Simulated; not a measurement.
Someone proposes this structure and relaxes it. [ZrF3]+ (intended: SMILES [F][Zr+]([F])[F]), every atom displaced at random, sigma 0.10 A.

```xyz
4

Zr     0.0548     0.3165     0.2440
F      1.7375    -0.2367    -0.2041
F     -0.8299    -0.5141     1.3260
F     -0.9624     0.4343    -1.3658
```
Charge +1, spin multiplicity 1.

Method: PBE0/def2-TZVP with def2 ECPs, restricted.

After 4 energy evaluations the energy has fallen by 28.1 kcal/mol and the intended bonds are there. The end point (C3v): minimum.

Final geometry:
```xyz
4

Zr     0.0427     0.4173     0.1532
F      1.7126    -0.2695    -0.1769
F     -0.8145    -0.5975     1.4200
F     -0.9408     0.4496    -1.3963
```

Bonds are judged by distance (1.2 times the sum of covalent radii, 1.32 for bridging hydrogen, 1.5 where pieces are held stiffly; atoms across a flat four-ring of two O, N, S or halogen bridges, and doubly bridged s-block atoms, are not joined).
